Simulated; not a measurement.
Results at the PBE0-D4/def2-TZVP geometry: HOMO energy (PBE/def2-TZVPP) -5.48 eV; HOMO–LUMO gap (ωB97M-V/def2-TZVPP) 9.72 eV; HOMO–LUMO gap (PBE0/def2-TZVPP) 5.92 eV.

Each molecule was computed in one conformer, which needn't be the lowest.

Task: Which molecule gave them?
A. `CC(O)=S`
B. `[CH3][Sb]([CH3])[SH]`
C. `C[CH](S)[SbH2]`
D. `C[CH2][SbH][SH]`

Result: C. The others give `CC(O)=S`: -5.49, 9.69, 5.31; `C[CH2][SbH][SH]`: -5.78, 9.74, 5.95; `[CH3][Sb]([CH3])[SH]`: -5.78, 9.89, 6.15.

Wall-clock time of a run on species here: PBE0-D4/def2-TZVP vibrational analysis, 98 s. It ran on 2 threads of Arm Neoverse V1. Shared host; development build.
